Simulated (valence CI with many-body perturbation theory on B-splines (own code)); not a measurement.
## A CI+MBPT run for Og LXXXVIII

Computed by configuration interaction combined with many-body perturbation theory (CI+MBPT): three valence electrons over a frozen Dirac-Fock core [Ar] 3d10, a basis of 6 s, 6 p, 5 d, 3 f, 1 g functions for each j, with the one-electron correlation potential Σ1 (screened to all orders), the two-electron term Σ2, the three-electron term Σ3, Breit, model QED; selected single and double excitations, second order for the rest (own B-spline code, finite nucleus).

Command, and the settings that its task file holds:

```sh
python run_cv.py task.json out
```

```
atom Og  Z=118  mass_number=295  rms_radius_fm=6.1352
core [Ar] 3d10
valence 4s2 4p1
avg = 1
basis = S
breit = 1
cap = 10000
capref = 1200
cscale = 1
de = 0.0
dress = 0
eps = 2e-08
h = 0.8
hh = 1
l2 = 3
lcore = 6
maxit = 60
n2 = 5
natural = 1
nlev = 20
nno = [3, 3, 3, 2, 1]
nroot = 26
nsp = [3, 3, 2, 1, 0]
pt2 = 1
qed = 1
rpa = 1
s1 = 1
s2 = 1
s3 = 1
screen = 1
tol = 2e-05
```

It took 23 s on 1 thread of Arm Neoverse N1 (shared host).

Log. The first blocks belong to the next ion, which gives the ionisation energy. Fields: 2J, parity (1 odd), roots, reference size, generating configurations, candidates as configurations/state functions, variational space P, stored matrix elements, Davidson steps; e2 is the range of second-order energies in hartree. The first line gives the box (bohr), its intervals, the orbitals and the steps of their self-consistent field. Window is the range of levels sought, series limit the energy at which the first omitted orbital would enter, core excitation an estimate of the first excitation out of the core, left out the lowest levels not solved, and shifts from estimates the range by which levels moved from their first estimate, all in cm⁻¹.

```
rmax 1.3 intervals 32 orbitals 36 references ['4s2 4p', '4s2 4d', '4s 4p2', '4s2 4f', '4s 4p 4d'] scf 2 t 0.9
2J=0 par=0 roots 2 ref 15 generators 2 cand 92/92 P 105/105 nnz 0 it 0
2J=0 par=0 roots 2 ref 15 generators 2 cand 2/2 P 107/107 nnz 0 it 0
   second order: generators 4 cand 0/0 e2 -0.00000 -0.00000
reference levels 443, estimated 45, window 18437925 1/cm; series limit 38188205, core excitation 35215016
2J=1 par=1 roots 3 ref 33 generators 6 cand 379/553 P 837/1252 nnz 0 it 0
2J=1 par=1 roots 3 ref 33 generators 7 cand 313/459 P 920/1364 nnz 0 it 4
   second order: generators 12 cand 740/1103 e2 -0.00000 -0.00000
2J=1 par=0 roots 3 ref 36 generators 4 cand 345/507 P 655/952 nnz 0 it 0
2J=1 par=0 roots 3 ref 36 generators 7 cand 509/763 P 755/1092 nnz 0 it 0
   second order: generators 9 cand 579/888 e2 -0.00000 -0.00000
2J=3 par=1 roots 6 ref 53 generators 7 cand 348/768 P 1123/2319 nnz 0 it 4
2J=3 par=1 roots 6 ref 53 generators 9 cand 252/521 P 1197/2488 nnz 0 it 4
   second order: generators 16 cand 634/1397 e2 -0.00000 -0.00000
2J=3 par=0 roots 5 ref 54 generators 4 cand 496/1068 P 973/1995 nnz 0 it 4
2J=3 par=0 roots 5 ref 54 generators 8 cand 643/1424 P 1056/2174 nnz 0 it 4
   second order: generators 13 cand 560/1245 e2 -0.00000 -0.00000
2J=5 par=0 roots 4 ref 56 generators 5 cand 612/1721 P 1070/2347 nnz 0 it 3
2J=5 par=0 roots 4 ref 56 generators 7 cand 786/2093 P 1152/2588 nnz 1.1e+06 it 4
   second order: generators 12 cand 704/1852 e2 -0.00000 -0.00000
2J=5 par=1 roots 5 ref 49 generators 4 cand 503/1339 P 1115/2508 nnz 1e+06 it 4
2J=5 par=1 roots 5 ref 49 generators 5 cand 511/1300 P 1199/2726 nnz 1.2e+06 it 5
   second order: generators 15 cand 1035/2522 e2 -0.00000 -0.00000
2J=7 par=1 roots 3 ref 36 generators 3 cand 421/1148 P 840/1793 nnz 0 it 4
2J=7 par=1 roots 3 ref 36 generators 6 cand 616/1614 P 899/1937 nnz 0 it 4
   second order: generators 9 cand 782/2097 e2 -0.00000 -0.00000
2J=7 par=0 roots 1 ref 43 generators 2 cand 376/1023 P 667/1537 nnz 0 it 3
2J=7 par=0 roots 1 ref 43 generators 5 cand 768/1855 P 735/1689 nnz 0 it 4
   second order: generators 5 cand 700/1703 e2 -0.00000 -0.00000
2J=9 par=0 roots 1 ref 31 generators 1 cand 218/536 P 426/922 nnz 0 it 0
2J=9 par=0 roots 1 ref 31 generators 3 cand 744/1635 P 524/1114 nnz 0 it 0
   second order: generators 6 cand 886/2131 e2 -0.00000 -0.00000
left out: unestimated 27336435, estimated 19587779, shifts from estimates -5 to 1
operators 1.9
```

The Davidson iterations converged. The settings are bad on purpose, so the numbers may not be properties of the ion.

The last digits are not significant, and no measured levels were compared; by estimate large intervals hold to a few tenths of a per cent, small ones and those within an open d or f shell to about a per cent. The start configuration was taken from a lighter ion of the sequence.

* Valence energy: -1035.743 hartree
* Ionisation energy: 9137.3 eV
* Reference configurations for the orbitals: 4s2 4p, 4s2 4d, 4s 4p2, 4s2 4f, 4s 4p 4d
* Radial orbitals: 36
* Box radius: 1.302 bohr
* Largest variational space: 2726
* Lowest levels: (4s^2 4p1/2) J=1/2 0.00, (4s 4p1/2^2) J=1/2 16.30, (4s^2 4p3/2) J=3/2 97.80, (4s 4p1/2 4p3/2) J=3/2 [a] 111.97, (4s 4p1/2 4p3/2) J=5/2 113.26, (4s 4p1/2 4p3/2) J=3/2 [b] 114.76, (4s 4p1/2 4p3/2) J=1/2 114.98, (4s^2 4d3/2) J=3/2 122.29, (4p1/2^2 4p3/2) J=3/2 131.05, (4s 4p1/2 4d3/2) J=3/2 [a] 135.22, (4s 4p1/2 4d3/2) J=5/2 136.53, (4s 4p1/2 4d3/2) J=1/2 138.35, (4s^2 4d5/2) J=5/2 138.49, (4s 4p1/2 4d3/2) J=3/2 [b] 138.73 Ry

Levels are named by their leading jj configuration (3d3/2^4 stands for four electrons in 3d with j = 3/2), which in mixed levels can hold well under half, so a name can repeat and another be missing. Letters in brackets count levels of one name in rising energy.
